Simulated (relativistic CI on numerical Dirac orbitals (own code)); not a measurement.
Calculated at this level of theory: Dirac-Coulomb-Breit CI, orbitals from a KLI potential per configuration, QED by a radiative potential, unscaled Slater integrals (own radial code, finite nucleus).

Configuration list (outside the closed core [Xe] 4f14 5d10 6s2): 5f14 6p6 6d5, 5f14 6p6 6d4 7s, 5f14 6p6 6d4 6f, 5f14 6p5 6d6, 5f14 6p6 6d4 7p, 5f14 6p6 6d3 7s 7p, 5f14 6p6 6d3 6f 7s, 5f14 6p6 6d4 5g, 5f14 6p6 6d4 6g, 5f14 6p6 6d4 7d, 5f14 6p6 6d3 5g 7p, 5f14 6p6 6d4 8s, 5f14 6p5 6d5 7s, 5f14 6p6 6d4 8p, 5f14 6p6 6d4 7f, 5f13 6p6 6d6, 5f14 6p6 6d4 9p, 5f14 6p6 6d3 7s2, 5f14 6p6 6d2 6f 7s2, 5f14 6p6 6d2 7s2 7p, 5f14 6p6 6d2 5g 7s2, 5f14 6p6 6d2 6g 7s2, 5f14 6p6 6d3 7p2, 5f14 6p6 6d2 7s 7p2, 5f14 6p6 6d2 6f 7p2, 5f14 6p6 6d2 7p3, 5f14 6p6 6d2 5g 7p2, 5f14 6p6 6d2 6g 7p2. Double excitations out of closed p, d and f shells are left out; levels of such configurations are missing from the list, as are those of other unlisted configurations, and high levels can miss mixing partners.

At this charge energies of transitions that change n are usually good to better than 1 %, and those within a shell (Δn = 0) to a few per cent. Terms inside the open d or f shell come out 10 to 20 % too wide with unscaled integrals. Levels and lines within the n = 5 or 6 shells can be off by up to 10 % or somewhat more, and those that change n by about 2 %, since core polarisation is missing.

Outline of the computed level scheme of Og XIV. Lowest level of each configuration: 5f14 6p6 6d5 4P_5/2 at 0.0000 eV; 5f14 6p6 6d4 7s 4P_1/2 at 23.2136 eV.

LS names give the leading component of a level, which can be under half, so a name can repeat, a term be missing and a line seem to break the LS rules.

The calculation behind this needed 14 s of wall time on one thread of Arm Neoverse V1. The host was shared with other jobs, which can slow a run.
